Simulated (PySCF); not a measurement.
# Dipole response of Po- (polonium, charge -1)

[Xe] 4f14 5d10 6s2 6p5, 2P determinant. Calculation: PySCF 2.14, in aug-cc-pwCVTZ-PP with ECP60MDF; a scalar-relativistic core potential. Coupled (time-dependent) response in atomic units; α is the mean over directions.

| method | mean α (bohr³) | α xx, yy, zz | C₆ (like pair) | S(−4) |
| --- | --- | --- | --- | --- |
| UHF | 92.98 | 75.02, 102.0, 102.0 | 1548 | 2475 |
| PBE0 | 103.0 | 82.93, 113.0, 113.0 | 1758 | 3205 |

S(−4) is the Cauchy moment in α(ω) = α(0) + S(−4) ω² + …

Spin-orbit coupling is absent.

α(iu) at UHF:

| u (hartree) | α(iu) (bohr³) |
| --- | --- |
| 0 | 92.98 |
| 0.0500 | 87.40 |
| 0.100 | 75.39 |
| 0.200 | 52.21 |
| 0.300 | 36.57 |
| 0.500 | 20.35 |
| 0.750 | 11.92 |
| 1.00 | 8.034 |
| 1.50 | 4.603 |
| 2.00 | 3.099 |
| 3.00 | 1.741 |
| 5.00 | 0.7844 |

For an ion, C₆ is the dispersion term alone; charge-induced terms of lower order in 1/R come first.

The components differ because the open shell of this determinant is not spherical; for a pure term their mean is the scalar polarisability.

Energies and moments cover only the electrons outside the core potential. Spin-orbit coupling, absent here, splits the open shell strongly.
